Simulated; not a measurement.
Reactions of `C#CCC#N`.

Program: an electronic-structure code. Geometries: PBE0-D4/def2-TZVP. ΔE: electronic, gas phase. CBS: MP2 limit from def2 TZ/QZ plus the TZ coupled-cluster correction, frozen cores. This one scheme is used for every species. Elements past krypton have def2 core potentials. For Sb outer-core shells are correlated without core-valence functions, which leaves a few kJ/mol of doubt a bond. Each species was taken in one conformer, which may not be the lowest.

Q: Order these by ΔE at CCSD(T)/CBS, lowest first. (An estimate is asked.)
A. `C#CCC#N` + `CCO` → `C#CCOCC` + `C#N`
B. `C#CCC#N` + `C=C=N` → `C#CN=C=C` + `CC#N`
C. `C#CCC#N` + H–F → `N#CCF` + `C#C`
D. `C#CCC#N` + `[OH][SbH2]` → `C#C[O][SbH2]` + `CC#N`
E. `C#CCC#N` + `OCF` → `N#CCOCF` + `C#C`
F. `C#CCC#N` + `COC(C)=O` → `COC(=O)CC#N` + `C#CC`

A: F (-2.5 kJ/mol), B (+23.2 kJ/mol), D (+32.6 kJ/mol), A (+49.8 kJ/mol), E (+60.3 kJ/mol), C (+77.7 kJ/mol).

Largest T1 diagnostic: 0.015, for `C#CN=C=C`.

Wall times of runs on species here: PBE0-D4/def2-TZVP vibrational analysis (16 runs), 1.2 s to 3.2 min each. They ran on 2 to 4 threads of various AMD EPYC, Arm Neoverse and Intel Xeon processors (where recorded), plus one NVIDIA H100 GPU for one of the runs. Some shared hosts and GPUs; development build.
